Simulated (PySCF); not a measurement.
B(H)3(CO) cation (CH3BO), SMILES B.[C-]#[O+] (of its parts, which are bonded in the computed structure), charge +1, multiplicity 2.

Geometry optimised at ωB97X-D3(BJ)/def2-TZVP. The geometry has at least one imaginary mode, so it is a saddle point at that level. The multiplicity is an assumed one; other spin states were not compared. The isomer is the one that the SMILES or the coordinates give; other isomers of the formula were not compared.

Method: PySCF 2.14.0 with TDA-ωB97X/def2-SVPD.

Vertical excitations. The molecule is in vacuum.

Q: Estimate the UV-visible absorptions. (The exact figures need the calculation; the answer reports its results.)

A: 
```tsv
state	energy (eV)	λ (nm)	f	main pairs
root 1	3.23	384	0.015	β HOMO→LUMO 96 %
root 2	5.57	223	0.026	α HOMO→LUMO 38 %, β HOMO−1→LUMO 57 %
root 3	6.26	198	0.069	α HOMO→LUMO 53 %, β HOMO−1→LUMO 38 %
root 4	6.33	196	0.005	α HOMO→LUMO+1 96 %
root 5	7.43	167	0.018	α HOMO−4→LUMO 12 %, α HOMO−3→LUMO+1 7 %, α HOMO−1→LUMO+1 6 %, β HOMO−2→LUMO 50 %, β HOMO−2→LUMO+2 16 %
root 6	7.46	166	0.001	α HOMO−1→LUMO 16 %, β HOMO−3→LUMO 39 %, β HOMO→LUMO+2 30 %, β HOMO−3→LUMO+2 10 %
root 7	7.79	159	0.008	α HOMO−1→LUMO+1 24 %, α HOMO−3→LUMO+1 5 %, β HOMO→LUMO+1 51 %, β HOMO−3→LUMO+1 9 %
root 8	8.05	154	0.007	α HOMO−1→LUMO 59 %, β HOMO−3→LUMO 28 %, β HOMO−3→LUMO+2 6 %
root 9	8.48	146	0.027	α HOMO−1→LUMO 17 %, β HOMO→LUMO+2 62 %
root 10	8.89	139	0.011	α HOMO−2→LUMO 22 %, β HOMO−4→LUMO 35 %, β HOMO−1→LUMO+2 17 %, β HOMO−5→LUMO 6 %
```
Unrestricted roots are not spin-pure.
